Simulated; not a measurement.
`FC1OCC1=[Se]`, relaxed with RKS PBE0-D4/def2-TZVP in the Gaussian-basis code of the program from a PBE-D4/def2-SVP geometry. The force threshold is 0.005 eV/Å; the program also tests the step.

The species carries charge 0 and has multiplicity 1.

Start:

```xyz
9

F     0.905   -1.114   -1.565
C     0.881   -0.493   -0.344
O     0.041   -1.157    0.587
C    -0.875   -0.030    0.670
C    -0.012    0.747   -0.294
Se   -0.024    2.321   -1.064
H     1.936   -0.397    0.007
H    -1.902   -0.273    0.308
H    -0.948    0.396    1.696
```

| step | energy (eV) | largest force (eV/Å) | largest move (Å) |
| --- | --- | --- | --- |
| 1 | -73258.5285 | 0.643 | 0.000 |
| 2 | -73258.5674 | 0.237 | 0.021 |
| 3 | -73258.5719 | 0.048 | 0.013 |
| 4 | -73258.5721 | 0.015 | 0.006 |
| 5 | -73258.5721 | 0.005 | 0.001 |

End:

```xyz
9

F     0.894   -1.111   -1.545
C     0.873   -0.486   -0.339
O     0.041   -1.143    0.582
C    -0.872   -0.027    0.665
C    -0.017    0.743   -0.295
Se   -0.017    2.303   -1.048
H     1.908   -0.390    0.003
H    -1.875   -0.278    0.303
H    -0.935    0.389    1.674
```

It took 26 s on 4 threads of a server CPU on a shared host, with 0.7 GiB of host memory at the peak.
